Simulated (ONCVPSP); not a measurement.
# francium, ONCV: configuration errors across variants

```
Element                 : francium (Fr)
Generator               : ONCVPSP 4.0.1
Type                    : optimised norm-conserving Vanderbilt (ONCV)
Functional              : PBE
Relativity              : scalar-relativistic
Frozen core             : [Xe] 4f14 5d10
Valence charge          : 9
Reference configuration : 6s2 6p6 7s1
Partial waves           : 6s+7s: rc 3.35 bohr, ncon 3, nbas 6, qcut 3.7 1/bohr, 2 projectors; 6p: rc 2.85 bohr, ncon 4, nbas 8, qcut 4.8 1/bohr, 2 projectors, debl 2.5 Ha; d scattering state at 0.09 Ha: rc 2.65 bohr, ncon 3, nbas 6, qcut 3.1 1/bohr, local
Local potential         : the d channel
Core correction         : Teter function, fcfact 4, rcfact 1.1
```

All-electron excitation energies from the reference (eV): (1) 6s2 6p6 7s0 4.035; (2) 6s2 6p6 7s0.5 1.534; (3) 6s2 6p6 7s0 7p1 1.607; (4) 6s2 6p5 7s1 16.277.

Errors AE − PS in meV (a dash: test not solved or not reliable):

```csv
change,(1),(2),(3),(4),bound ghosts,GHOST(+) flags above zero
base,-0.3,-0.1,+0.5,-16,none,none
"core correction Teter function, fcfact 1.6, rcfact 1.1",-0.2,-0.1,+0.6,-17,none,none
"core correction Teter function, fcfact 2.5, rcfact 1.1",-0.3,-0.1,+0.5,-16,none,none
"core correction Teter function, fcfact 3.4, rcfact 1.1",-0.3,-0.1,+0.5,-16,none,none
"core correction Teter function, fcfact 4.2, rcfact 1.1",-0.3,-0.1,+0.5,-16,none,none
"core correction Teter function, fcfact 5.7, rcfact 1.1",-0.4,-0.1,+0.5,-15,none,none
"core correction Teter function, fcfact 6.9, rcfact 1.1",-0.4,-0.1,+0.4,-15,none,none
"core correction Teter function, fcfact 7.5, rcfact 1.1",-0.4,-0.1,+0.4,-15,none,none
```

Question: Give the same row for: core correction Teter function, fcfact 5.2, rcfact 1.1.

Answer: -0.4, -0.1, +0.5, -15; bound ghosts: none; GHOST(+) flags above zero: none.

Time and hardware: 9 timed runs behind this took 4.3 to 4.6 s of wall time each (median 4.5 s), on one thread (processor not recorded).
